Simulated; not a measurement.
Start from `C[O][Mo](=[O])([OH])([Cl])[Cl]` and change one element to get `C[O][W](=[O])([OH])([Cl])[Cl]`.

PBE0-D4/def2-TZVP geometries, multiplicity 1. Each molecule was computed in one conformer, which needn't be the lowest.

Elements past krypton have def2 core potentials.

| property | `C[O][Mo](=[O])([OH])([Cl])[Cl]` |
| --- | --- |
| HOMO–LUMO gap (PBE0/def2-TZVPP) / eV | 4.91 |
| HOMO energy (PBE/def2-TZVPP) / eV | -7.23 |
| LUMO energy (ωB97M-V/def2-TZVPP) / eV | -1.73 |
| HOMO energy (PBE0/def2-TZVPP) / eV | -8.68 |
| HOMO energy (ωB97M-V/def2-TZVPP) / eV | -10.97 |
| HOMO energy (B3LYP/def2-TZVPP) / eV | -8.41 |

Question: Give the same properties after the change, and the shifts. (An estimate is asked.)

Answer: Computed: 
```
                             property  `C[O][W](=[O])([OH])([Cl])[Cl]`  shift
 HOMO–LUMO gap (PBE0/def2-TZVPP) / eV                             5.20   0.29
    HOMO energy (PBE/def2-TZVPP) / eV                            -7.30  -0.07
LUMO energy (ωB97M-V/def2-TZVPP) / eV                            -1.45   0.28
   HOMO energy (PBE0/def2-TZVPP) / eV                            -8.72  -0.04
HOMO energy (ωB97M-V/def2-TZVPP) / eV                           -10.95   0.02
  HOMO energy (B3LYP/def2-TZVPP) / eV                            -8.44  -0.03
```

B3LYP here is the variant with VWN-RPA as its local correlation; programs differ in this.

Wall times of runs on species here (11 atoms): PBE0-D4/def2-TZVPP single point (2 runs), 4.6 to 7 s each on one NVIDIA H100 GPU, with 2 to 4 threads; PBE0-D4/def2-TZVP vibrational analysis, 1.9 min on one NVIDIA H100 GPU, with 2 threads. The processor was AMD EPYC 7R13. The hosts and some GPUs were shared, so the times are rough. The program was a development build.
